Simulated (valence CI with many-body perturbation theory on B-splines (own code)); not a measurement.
Run record, Sg⁵⁶⁺

Calculated by relativistic CI+MBPT: four valence electrons over a frozen Dirac-Fock core [Kr] 4d10, radial functions for each j: 3 s, 3 p, 2 d, 2 f, with the one-electron correlation potential Σ1 (screened to all orders), the two-electron term Σ2, the three-electron term Σ3, Breit, model QED; selected single and double excitations, second order for the rest (own B-spline code, finite nucleus).

Command, and the settings that its task file holds:

```sh
python run_cv.py task.json out
```

```
atom Sg  Z=106  mass_number=269  rms_radius_fm=5.9666
core [Kr] 4d10
valence 4f4
avg = 1
basis = S
breit = 1
cap = 10000
capref = 1200
cscale = 1
de = 0.0
dress = 0
eps = 2e-08
h = 0.27
hh = 1
l2 = 3
lcore = 6
maxit = 60
n2 = 5
natural = 1
nlev = 21
nno = [0, 0, 0, 0, 0]
nroot = 26
nsp = [3, 3, 2, 2, 0]
pt2 = 1
qed = 1
rpa = 1
s1 = 1
s2 = 1
s3 = 1
screen = 1
tol = 2e-05
```

It took 59 s on 1 thread of Arm Neoverse N1, with other jobs on the host.

Log. The first blocks belong to the next ion, which gives the ionisation energy. Fields: 2J, parity (1 odd), roots, reference size, generating configurations, candidates as configurations/state functions, variational space P, stored matrix elements, Davidson steps; e2 is the range of second-order energies in hartree. The first line gives the box (bohr), its intervals, the orbitals and the steps of their self-consistent field. Window is the range of levels sought, series limit the energy at which the first omitted orbital would enter, core excitation an estimate of the first excitation out of the core, left out the lowest levels not solved, and shifts from estimates the range by which levels moved from their first estimate, all in cm⁻¹.

```
rmax 2.6 intervals 56 orbitals 17 references ['4f4', '4f3 5s', '4f3 5p', '4f3 5d', '4f2 5s2'] scf 3 t 2.0
2J=9 par=1 roots 2 ref 39 generators 3 cand 122/262 P 102/228 nnz 0 it 0
2J=9 par=1 roots 2 ref 39 generators 4 cand 36/73 P 123/278 nnz 0 it 0
   second order: generators 7 cand 117/213 e2 -0.00000 -0.00000
2J=3 par=1 roots 2 ref 33 generators 3 cand 122/253 P 120/259 nnz 0 it 0
2J=3 par=1 roots 2 ref 33 generators 4 cand 18/27 P 131/279 nnz 0 it 0
   second order: generators 7 cand 109/195 e2 -0.00000 -0.00000
2J=5 par=1 roots 2 ref 42 generators 3 cand 133/321 P 125/314 nnz 0 it 0
2J=5 par=1 roots 2 ref 42 generators 4 cand 25/49 P 142/353 nnz 0 it 0
   second order: generators 7 cand 122/257 e2 -0.00000 -0.00000
reference levels 431, estimated 54, window 478341 1/cm; series limit 16081743, core excitation 3117823
2J=8 par=0 roots 5 ref 59 generators 5 cand 85/592 P 178/1230 nnz 0 it 0
2J=8 par=0 roots 5 ref 59 generators 5 cand 51/352 P 210/1475 nnz 0 it 3
   second order: generators 5 cand 19/107 e2 -0.00000 -0.00000
2J=4 par=0 roots 5 ref 52 generators 4 cand 85/534 P 183/1160 nnz 0 it 0
2J=4 par=0 roots 5 ref 52 generators 5 cand 46/250 P 206/1312 nnz 0 it 3
   second order: generators 5 cand 23/98 e2 -0.00000 -0.00000
2J=0 par=0 roots 2 ref 14 generators 3 cand 54/93 P 178/313 nnz 0 it 0
2J=0 par=0 roots 2 ref 14 generators 4 cand 37/58 P 197/341 nnz 0 it 0
   second order: generators 5 cand 82/177 e2 -0.00000 -0.00000
2J=10 par=0 roots 4 ref 48 generators 3 cand 94/504 P 149/1043 nnz 0 it 0
2J=10 par=0 roots 4 ref 48 generators 4 cand 67/293 P 191/1266 nnz 0 it 0
   second order: generators 4 cand 25/70 e2 -0.00000 -0.00000
2J=2 par=0 roots 3 ref 30 generators 3 cand 111/425 P 155/722 nnz 0 it 0
2J=2 par=0 roots 3 ref 30 generators 3 cand 60/197 P 192/860 nnz 0 it 0
   second order: generators 3 cand 23/59 e2 -0.00000 -0.00000
2J=12 par=0 roots 4 ref 39 generators 4 cand 78/358 P 175/888 nnz 0 it 0
2J=12 par=0 roots 4 ref 39 generators 4 cand 38/177 P 211/1059 nnz 0 it 0
   second order: generators 4 cand 2/6 e2 -0.00000 -0.00000
2J=14 par=0 roots 2 ref 25 generators 3 cand 83/274 P 113/514 nnz 0 it 0
2J=14 par=0 roots 2 ref 25 generators 3 cand 64/180 P 135/614 nnz 0 it 0
   second order: generators 3 cand 42/80 e2 -0.00000 -0.00000
2J=6 par=0 roots 4 ref 54 generators 3 cand 99/641 P 150/1196 nnz 0 it 0
2J=6 par=0 roots 4 ref 54 generators 3 cand 65/353 P 184/1428 nnz 0 it 3
   second order: generators 3 cand 31/121 e2 -0.00000 -0.00000
2J=16 par=0 roots 2 ref 18 generators 4 cand 44/123 P 129/357 nnz 0 it 0
2J=16 par=0 roots 2 ref 18 generators 4 cand 23/65 P 149/416 nnz 0 it 0
   second order: generators 4 cand 3/6 e2 -0.00000 -0.00000
left out: unestimated 696878, estimated 553542, shifts from estimates -0 to 0
operators 5.3
```

The Davidson iterations converged. The settings are bad on purpose, so the numbers may not be properties of the ion.

The last digits are not significant, and no measured levels were compared; by estimate large intervals hold to a few tenths of a per cent, small ones and those within an open d or f shell to about a per cent. Only levels of the ground parity were solved; by the run's estimate the other parity begins above the list, which can be wrong where configurations are misplaced. The start configuration was taken from a lighter ion of the sequence.

```yaml
Valence_energy: -514.8067 hartree
Ionisation_energy: 3356.6 eV
Reference_configurations_for_the_orbitals: 4f4, 4f3 5s, 4f3 5p, 4f3 5d, 4f2 5s2
Radial_orbitals: 17
Box_radius: 2.62 bohr
Largest_variational_space: 1475
Lowest_levels: (4f5/2^4) J=4 0, (4f5/2^4) J=2 56022, (4f5/2^4) J=0 178940, (4f5/2^3 4f7/2) J=5 [a] 223890, (4f5/2^3 4f7/2) J=4 [a] 255670, (4f5/2^3 4f7/2) J=1 [a] 270000, (4f5/2^3 4f7/2) J=6 [a] 274350, (4f5/2^3 4f7/2) J=7 281470, (4f5/2^3 4f7/2) J=3 [a] 285260, (4f5/2^3 4f7/2) J=8 286330, (4f5/2^3 4f7/2) J=2 [a] 289150, (4f5/2^3 4f7/2) J=3 [b] 296940, (4f5/2^3 4f7/2) J=2 [b] 310550, (4f5/2^3 4f7/2) J=5 [b] 331470 cm⁻¹
```

Levels are named by their leading jj configuration (3d3/2^4 stands for four electrons in 3d with j = 3/2), which in mixed levels can hold well under half, so a name can repeat and another be missing. Letters in brackets count levels of one name in rising energy.
